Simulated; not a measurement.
Reactions of `CC(F)([SiH3])Br`.

Program: an electronic-structure code. Geometries: PBE0-D4/def2-TZVP. ΔE: electronic, gas phase. CBS: MP2 limit from def2 TZ/QZ plus the TZ coupled-cluster correction, frozen cores. This one scheme is used for every species. DFT in def2-TZVPP. B3LYP here is the variant with VWN-RPA as its local correlation; programs differ in this. Elements past krypton have def2 core potentials. For Au, Br, Ge outer-core shells are correlated without core-valence functions, which leaves a few kJ/mol of doubt a bond. Scalar relativity is left out up to krypton. One conformer a species, not always the lowest.

```
                                                                        reaction  CCSD(T)/CBS(def2) (kJ/mol)
                    `CC(F)([SiH3])Br` + `[SH][Au]` → `C[S][Au]` + `FC([SiH3])Br`                          37
                         `CC(F)([SiH3])Br` + `CCCO` → `CC(C)CO` + `FC([SiH3])Br`                          16
              `CC(F)([SiH3])Br` + `[NH2][GeH3]` → `[SiH3][NH][GeH3]` + `CC(F)Br`                         -74
                                `CC(F)([SiH3])Br` + BH₃ → `BC(C)(F)[SiH3]` + HBr                         -53
      `CC(F)([SiH3])Br` + `[OH][AlH][CH2]F` → `F[CH2][AlH][O][SiH3]` + `CC(F)Br`                        -125
                             `CC(F)([SiH3])Br` + `BBO` → `OBB[SiH3]` + `CC(F)Br`                         -11
`CC(F)([SiH3])Br` + `[NH2][AlH][SiH2]O` → `[NH2][Al]([SiH3])[SiH2]O` + `CC(F)Br`                           ?
               `CC(F)([SiH3])Br` + `S[SiH]1CO1` → `[SiH3]S[SiH]1CO1` + `CC(F)Br`                           ?
                         `CC(F)([SiH3])Br` + `N=CS` → `[SiH3]/N=C\S` + `CC(F)Br`                           ?
```

Task: Fill in the missing values. (Best estimate.)

Result: the program gave: `CC(F)([SiH3])Br` + `[NH2][AlH][SiH2]O` → `[NH2][Al]([SiH3])[SiH2]O` + `CC(F)Br`: -29.0 kJ/mol; `CC(F)([SiH3])Br` + `S[SiH]1CO1` → `[SiH3]S[SiH]1CO1` + `CC(F)Br`: -80.7 kJ/mol; `CC(F)([SiH3])Br` + `N=CS` → `[SiH3]/N=C\S` + `CC(F)Br`: -56.0 kJ/mol.

Largest T1 diagnostic: 0.025, for `[SH][Au]`, so its coupled-cluster energy is less sure.

Wall-clock times of runs on species here (2 to 15 atoms): PBE0-D4/def2-TZVPP single point (22 runs), 0.45 to 8 s each on 2 to 4 threads; PBE0-D4/def2-TZVP relaxation (22 runs), 2 s to 2.1 min each on 2 to 4 threads, plus one NVIDIA H100 GPU for one of the runs; CCSD(T)/def2-TZVPP single point (22 runs), 0.85 s to 6.7 min each on 2 to 4 threads, plus one NVIDIA H100 GPU for one of the runs; PBE0-D4/def2-TZVP vibrational analysis (16 runs), 3.5 s to 4 min each on 2 to 4 threads. They ran on various AMD EPYC, Arm Neoverse and Intel Xeon processors (where recorded). Some hosts and some GPUs were shared with other jobs. The program was a development build.
